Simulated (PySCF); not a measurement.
Calculation: PBE-D3(BJ)/def2-TZVP // PBE0-D3(BJ)/def2-TZVP (PySCF). Isolated molecules, 0 K electronic values unless said otherwise. One relaxed conformer stands for a flexible species; it need not be the lowest. Excitations are Tamm–Dancoff values on a coarser integration grid. The basis has no diffuse functions, so Rydberg states are missing or too high.

Reference species (SMILES): `C=[SiH2]` (neutral, multiplicity 1).

- brightest of the four lowest singlets (TDA) = 5.63 eV
- HOMO–LUMO gap = 3.60 eV
- LUMO = -2.07 eV
- T1 excitation (TDA) = 2.68 eV

After one change: the brightest of the four lowest singlets (TDA) falls by 0.31 eV; the HOMO–LUMO gap rises by 0.23 eV; the LUMO increases by 1.33 eV; the T1 excitation (TDA) rises by 0.49 eV.

Question: Which change was made? The new species is one of these.
A) `C=[SiH]OC` (C–Si–O–C torsion 0°)
B) `C=[SiH][GeH3]`
C) `C=[SiH]SC` (C–Si–S–C torsion 0°)
D) `C=[SiH]NC` (C–Si–N–C torsion 0°)

Answer: D, `C=[SiH]NC` (C–Si–N–C torsion 0°)
